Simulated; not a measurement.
Results of a calculation; reference values are marked as such.
All-electron atom: Pu V in [Rn] 5f4 (the NIST ground configuration). Level of theory: Dirac Kohn-Sham, Slater X-alpha with alpha = 1.043, spin-unpolarised, spherical densities, finite nucleus; open shells are shared between the two j in proportion to 2j + 1; Fermi nuclear charge, rms radius 5.8948 fm (a radial shooting solver on a logarithmic mesh with Libxc functionals).

Unscreened Slater integrals over Kohn-Sham orbitals (cm^-1). Large and small components are both included.

integral,value
"F0(5f7/2,5f7/2)",170920
"F2(5f7/2,5f7/2)",86387
"F4(5f7/2,5f7/2)",56783
"F6(5f7/2,5f7/2)",41808
"F0(5f7/2,5f5/2)",172510
"F2(5f7/2,5f5/2)",87172
"F4(5f7/2,5f5/2)",57305
"G2(5f7/2,5f5/2)",87061
"G4(5f7/2,5f5/2)",57244
"G6(5f7/2,5f5/2)",42155
"F0(5f7/2,6p3/2)",134880
"F2(5f7/2,6p3/2)",59844
"G2(5f7/2,6p3/2)",36762
"G4(5f7/2,6p3/2)",27916
"F0(5f7/2,6p1/2)",146760
"G4(5f7/2,6p1/2)",36755
"F0(5f5/2,5f5/2)",174160
"F2(5f5/2,5f5/2)",88027
"F4(5f5/2,5f5/2)",57887
"F0(5f5/2,6p3/2)",135540
"F2(5f5/2,6p3/2)",59356
"G2(5f5/2,6p3/2)",35469
"G4(5f5/2,6p3/2)",27089
"F0(5f5/2,6p1/2)",147640
"G2(5f5/2,6p1/2)",48681
"F0(6p3/2,6p3/2)",119060
"F2(6p3/2,6p3/2)",65734
"F0(6p3/2,6p1/2)",125570
"G2(6p3/2,6p1/2)",65103
"F0(6p1/2,6p1/2)",133970

Time and hardware: the calculation behind this took 0.23 s on one thread (processor not recorded).
